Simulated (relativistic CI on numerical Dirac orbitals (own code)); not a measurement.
Level scheme of Mc XV

Computed by Dirac-Coulomb-Breit CI, KLI orbitals optimised for each configuration, a model potential for QED, unscaled Slater integrals (own radial code, finite nucleus).

Configurations in the expansion (outside the closed core [Xe] 4f14 5d10): 5f¹⁴6s²6p⁶6d, 5f¹⁴6s²6p⁶7s, 5f¹⁴6s²6p⁶6f, 5f¹⁴6s²6p⁵6d², 5f¹⁴6s²6p⁶7p, 5f¹⁴6s²6p⁶5g, 5f¹⁴6s²6p⁶6g, 5f¹⁴6s²6p⁵6d6f, 5f¹⁴6s²6p⁶7d, 5f¹⁴6s6p⁶6d², 5f¹⁴6s²6p⁶8s, 5f¹⁴6s²6p⁵6d7s, 5f¹³6s²6p⁶6d5g, 5f¹³6s²6p⁶6d², 5f¹⁴6s²6p⁶8p, 5f¹⁴6s²6p⁶7f, 5f¹⁴6s²6p⁵6d6g, 5f¹³6s²6p⁶6d7s, 5f¹⁴6s6p⁶6d6f, 5f¹⁴6s²6p⁶9s, 5f¹⁴6s²6p⁵6d7p, 5f¹⁴6p⁶6d³, 5f¹⁴6p⁵6d⁴. Double excitations out of closed p, d and f shells are left out; levels of such configurations are missing from the list, as are those of other unlisted configurations, and high levels can miss mixing partners. These lack a partner that the ground configuration has and come out too high: 5f¹⁴6s²6p⁵6d6f, 5f¹⁴6s²6p⁵6d7s, 5f¹³6s²6p⁶6d5g, 5f¹³6s²6p⁶6d², 5f¹⁴6s²6p⁵6d6g.

The lowest level is 5f¹⁴6s²6p⁶6d ²D3/2, with 100 % of that term; Hund's rules for 5f¹⁴6s²6p⁶6d give ²D with J = 3/2, in agreement.

```tsv
No.	Configuration	Term	J	E (cm⁻¹)	%	Landé g	Lifetime (s)
1	5f¹⁴6s²6p⁶6d	²D	3/2	0	100	0.798	
2	5f¹⁴6s²6p⁶6d	²D	5/2	59529	100	1.200	4.37e-04
3	5f¹⁴6s²6p⁶7s	²S	1/2	264109	99	2.000	4.57e-06
4	5f¹⁴6s²6p⁶7p	²P°	1/2	410826	97	0.664	2.18e-11
5	5f¹⁴6s²6p⁵6d²	⁴D°	3/2	464511	45	0.999	2.95e-09
6	5f¹⁴6s²6p⁵6d²	⁴D°	1/2	465503	87	0.113	4.87e-10
7	5f¹⁴6s²6p⁵6d²	⁴F°	5/2	475856	37	1.032	8.74e-10
8	5f¹⁴6s²6p⁵6d²	²G°	7/2	482881	32	1.027	3.87e-09
9	5f¹⁴6s²6p⁵6d²	⁴P°	3/2	505034	28	1.370	3.02e-09
10	5f¹⁴6s²6p⁵6d²	⁴D°	5/2	515369	45	1.298	5.68e-08
11	5f¹⁴6s²6p⁵6d²	⁴D°	7/2	526731	41	1.277	4.42e-09
12	5f¹⁴6s²6p⁵6d²	⁴G°	9/2	527295	69	1.182	5.72e-04
13	5f¹⁴6s²6p⁵6d²	⁴D°	3/2	533672	40	1.079	2.93e-10
14	5f¹⁴6s²6p⁵6d²	⁴P°	5/2	534740	38	1.206	8.41e-10
15	5f¹⁴6s²6p⁵6d²	²H°	11/2	540004	57	1.167	3.46e-02
16	5f¹⁴6s²6p⁵6d²	²G°	7/2	542755	46	1.057	1.70e-09
17	5f¹⁴6s²6p⁵6d²	²S°	1/2	549409	31	1.609	2.02e-08
18	5f¹⁴6s²6p⁶6f	²F°	5/2	554428	27	1.012	3.98e-10
19	5f¹⁴6s²6p⁵6d²	²F°	7/2	556352	35	1.167	5.24e-07
20	5f¹⁴6s²6p⁵6d²	²D°	3/2	562066	34	1.383	9.28e-09
21	5f¹⁴6s²6p⁵6d²	⁴D°	5/2	562162	30	1.091	9.03e-10
22	5f¹⁴6s²6p⁵6d²	²G°	9/2	565303	58	1.134	1.90e-03
23	5f¹⁴6s²6p⁶6f	²F°	7/2	581140	51	1.194	1.35e-10
24	5f¹⁴6s²6p⁵6d²	⁴G°	11/2	588221	57	1.195	3.01e-04
25	5f¹⁴6s²6p⁶7p	²P°	3/2	591918	97	1.332	1.02e-11
26	5f¹⁴6s²6p⁵6d²	²D°	5/2	594037	54	1.214	4.01e-09
27	5f¹⁴6s²6p⁵6d²	²D°	3/2	595130	48	0.867	4.37e-12
28	5f¹⁴6s²6p⁵6d²	²G°	9/2	603540	50	1.167	1.87e-04
29	5f¹⁴6s²6p⁵6d²	²P°	1/2	608372	69	0.982	9.41e-12
30	5f¹⁴6s²6p⁵6d²	²F°	7/2	615401	42	1.214	4.01e-11
31	5f¹⁴6s²6p⁵6d²	²P°	1/2	620592	61	0.877	5.35e-12
32	5f¹⁴6s²6p⁶6f	²F°	5/2	635252	45	0.866	2.28e-12
33	5f¹⁴6s²6p⁵6d²	²P°	3/2	644574	60	1.275	6.69e-10
34	5f¹⁴6s²6p⁵6d²	²F°	7/2	654176	33	1.120	4.03e-12
35	5f¹⁴6s²6p⁵6d²	²P°	3/2	666405	55	1.329	3.94e-12
36	5f¹⁴6s²6p⁵6d²	²D°	5/2	667877	58	1.174	3.13e-12
37	5f¹⁴6s²6p⁶5g	²G	7/2	675165	99	0.888	1.50e-09
38	5f¹⁴6s²6p⁶5g	²G	9/2	677220	100	1.110	2.14e-09
39	5f¹⁴6s²6p⁵6d7s	⁴P°	1/2	726547	90	2.444	5.34e-11
40	5f¹⁴6s²6p⁵6d7s	⁴P°	3/2	741261	64	1.525	6.16e-11
41	5f¹⁴6s²6p⁵6d7s	⁴D°	5/2	752872	36	1.186	3.15e-11
42	5f¹⁴6s²6p⁵6d7s	⁴F°	7/2	753443	51	1.219	9.16e-09
43	5f¹⁴6s²6p⁵6d7s	²P°	1/2	756301	72	0.521	3.96e-12
44	5f¹⁴6s²6p⁵6d7s	²D°	3/2	765039	52	0.867	5.37e-12
45	5f¹⁴6s²6p⁵6d7s	²F°	5/2	765892	54	1.052	4.36e-12
```

Energies count from the lowest computed level; ° marks odd parity; lifetimes are radiative, by E1, M1, E2, M2, E3 decay to levels of this space only.

The mean weight of the leading LS term, summed over parents, in these 45 levels is 57 %, and that of the leading jj configuration (from the same eigenvectors) 89 %, so jj coupling describes them better and the LS labels are nominal.

At this charge energies of transitions that change n are usually good to better than 1 %, and those within a shell (Δn = 0) to a few per cent. Levels and lines within the n = 5 or 6 shells can be off by up to 10 % or somewhat more, and those that change n by about 2 %, since core polarisation is missing.

LS names give the leading component of a level, which can be under half, so a name can repeat, a term be missing and a line seem to break the LS rules.

Cost: the run behind this needed 4.9 s (wall time) on one thread of AMD EPYC 7R43 (Zen 3). The host was shared with other jobs, which can slow a run.
